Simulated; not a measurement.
Values are calculated unless marked as measured or tabulated.
All-electron atom: the uranium ion U2+ in [Rn] 5f4. Code: a radial shooting solver on a logarithmic mesh with Libxc functionals. Model: scalar-relativistic Kohn-Sham, PBE, spin-polarised, spherical densities, point nucleus; open shells are filled with parallel spins first (spin-orbit coupling, left out, can overturn this in heavy ions).

Local quantities along the radius. ELF = 1/(1 + alpha^2) is the electron localisation function; alpha = (tau - tau_W)/tau_unif compares the Pauli kinetic energy density with that of the uniform gas (summed over spins); s = |grad rho|/(2 (3 pi^2)^(1/3) rho^(4/3)) is the reduced gradient. tau is taken from the large components.

| r (bohr) | ELF | alpha | s |
|---|---|---|---|
| 0.0009858 | 1.000 | 0.02058 | 0.9520 |
| 0.001325 | 0.999 | 0.02388 | 0.8308 |
| 0.001768 | 0.999 | 0.02868 | 0.7463 |
| 0.002377 | 0.999 | 0.03645 | 0.6887 |
| 0.003195 | 0.998 | 0.04950 | 0.6573 |
| 0.004296 | 0.995 | 0.07316 | 0.6504 |
| 0.005776 | 0.986 | 0.1201 | 0.6675 |
| 0.007765 | 0.953 | 0.2229 | 0.7052 |
| 0.01044 | 0.824 | 0.4623 | 0.7442 |
| 0.01392 | 0.532 | 0.9378 | 0.7178 |
| 0.01872 | 0.337 | 1.402 | 0.5276 |
| 0.02517 | 0.448 | 1.110 | 0.3119 |
| 0.03384 | 0.691 | 0.6694 | 0.2998 |
| 0.0455 | 0.726 | 0.6146 | 0.4126 |
| 0.06117 | 0.473 | 1.055 | 0.4679 |
| 0.08224 | 0.376 | 1.288 | 0.2621 |
| 0.1097 | 0.650 | 0.7345 | 0.2335 |
| 0.1475 | 0.635 | 0.7576 | 0.4220 |
| 0.1983 | 0.306 | 1.507 | 0.3355 |
| 0.2666 | 0.602 | 0.8132 | 0.1695 |
| 0.3584 | 0.686 | 0.6763 | 0.4091 |
| 0.4819 | 0.339 | 1.396 | 0.5319 |
| 0.6479 | 0.526 | 0.9498 | 0.3074 |
| 0.8641 | 0.607 | 0.8053 | 0.4857 |
| 1.162 | 0.385 | 1.263 | 0.5576 |
| 1.562 | 0.539 | 0.9241 | 0.5450 |
| 2.1 | 0.577 | 0.8566 | 0.9044 |
| 2.823 | 0.230 | 1.830 | 1.791 |
| 3.796 | 0.018 | 7.427 | 3.956 |
| 5.103 | 0.001 | 39.32 | 9.720 |

On this mesh the ELF has minima near r = 0.019, 0.071, 0.20, 0.56, 1.2 bohr, which separate the shells, and maxima near 0.039 (0.74), 0.13 (0.71), 0.31 (0.71), 0.75 (0.65), 1.8 (0.61).

The calculation behind this took 0.49 s of wall time on one thread of Arm Neoverse N1. The host was shared with other jobs.
